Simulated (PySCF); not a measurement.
Isomers C11H12:

A. `C(#C)C1=C(CC)C=CC(C)=C1`
B. `c12ccccc1C(CC)=CC2`
C. SMILES CC(C#C/C=C\C#CC=C)C

Spectrum 1. $^{13}$C{$^{1}$H} NMR (computed): δ 137.5 (CH2), 129.8 (CH), 127.0 (CH), 126.3 (CH), 118.1 (C), 106.8 (C), 98.4 (C), 84.5 (C), 24.8 (CH3), 24.4 (CH).

Spectrum 2. $^{13}$C{$^{1}$H} NMR (computed): δ 152.2 (C), 140.8 (CH), 140.0 (C), 135.2 (CH), 134.0 (CH), 125.7 (C), 90.1 (CH), 86.2 (C), 31.8 (CH2), 22.6 (CH3), 17.9 (CH3).

Spectrum 3. $^{13}$C{$^{1}$H} NMR (computed): δ 154.9 (C), 150.1 (C), 149.4 (C), 136.0 (CH), 131.5 (CH), 129.9 (CH), 129.1 (CH), 124.2 (CH), 40.4 (CH2), 25.2 (CH2), 16.5 (CH3).

- J: B3LYP/pcJ-1 (spin–dipole term left out of most H,H and C,H couplings)
- GIAO PBE0/pcSseg-1 shieldings
- coordinates at the PBE0-D3(BJ)/def2-SVP level
- code: PySCF 2.14.0 with density-fitted response routines
- isolated molecule, single conformer, non-relativistic Hamiltonian, rapidly exchanging positions averaged

δ = σ(ref) − σ, references computed at the same level: TMS for $^{13}$C (σref 184.41). Shifts are as computed. Against solution values, carbons near 30 ppm lie about +2 ppm off and those near 130 ppm about +5 ppm. Of 1313 compounds with measured shifts, 239 miss one by over three times the rms of a fit or turn the order of signals round; such compounds aren't used in these exercises.

Match each spectrum to its structure.

## Answers

1–C, 2–A, 3–B.

- Spectrum 1 (C): 10 $^{13}$C signals; δC 137.5 is a terminal =CH2 carbon; δC 129.8 is an alkene CH.
- Spectrum 2 (A): 11 $^{13}$C signals; δC 135.2 is an aromatic CH; δC 134.0 is an aromatic CH.
- Spectrum 3 (B): 11 $^{13}$C signals; δC 154.9 is a fully substituted alkene carbon; δC 136.0 is an alkene CH.

Wall time of the runs with 23 atoms in the input: PBE0/pcSseg-1 NMR shielding (3 runs), 61 to 83 s each; B3LYP/pcJ-1 indirect spin-spin coupling (3 runs), 1.8 to 3.9 min each. They ran on 1 to 2 threads of Arm Neoverse V1 or Intel Xeon Platinum 8259CL. This isn't a like-for-like benchmark. The hosts were shared, so the times are rough.
